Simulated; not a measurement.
Reactions of `O[SiH2]F`.

Isolated molecules relaxed with PBE0-D4/def2-TZVP; ΔE leaves out vibrations. CBS: MP2 limit from def2 TZ/QZ plus the TZ coupled-cluster correction, frozen cores. This one scheme is used for every species, atoms too. Functionals use def2-TZVPP. Open shells (•) are unrestricted, without spin–orbit coupling. One conformer a species, not always the lowest.

| reaction | HF/CBS(def2) (kcal/mol) | ωB97M-V (kcal/mol) | PBE0-D4 (kcal/mol) |
| --- | --- | --- | --- |
| `O[SiH2]F` + `C#C[SiH2]C#C` → `C#C[SiH2]F` + `C#C[SiH2]O` | 3.1 | 3.6 | 3.7 |
| `O[SiH2]F` + `O[SiH2]N[Si](O)(F)F` → `O[SiH](F)N[Si](O)(F)F` + `O[SiH3]` | -2.4 | -1.8 | -1.9 |
| `O[SiH2]F` + `FBS` → `O[SiH2]SBF` + H–F | 28.3 | 22.0 | 19.0 |
| `O[SiH2]F` + H• → `O[SiH]F`• + H₂ | -3.0 | -7.8 | -9.4 |
| `O[SiH2]F` + `CO[SiH2]C[SiH3]` → `CO[SiH2][SiH](O)F` + `C[SiH3]` | 7.6 | 7.8 | 4.7 |
| `O[SiH2]F` + `N=CF` → `F/C=N/[SiH2]F` + H₂O | 12.8 | 10.9 | 9.8 |

(1) Give the CCSD(T)/CBS values in the same order. (An estimate is asked.)

Largest T1 diagnostic: 0.014, for `O[SiH]F`•.

Results:

(1) The calculation gave: 3.8, -1.8, 20.9, -8.6, 7.2, 10.6 kcal/mol.

Wall-clock times of runs on species here: PBE0-D4/def2-TZVP vibrational analysis (13 runs), 0.15 s to 4.6 min each. They ran on 2 to 4 threads of Arm Neoverse V1 or Arm Neoverse V2 (where recorded). Some shared hosts; development build.
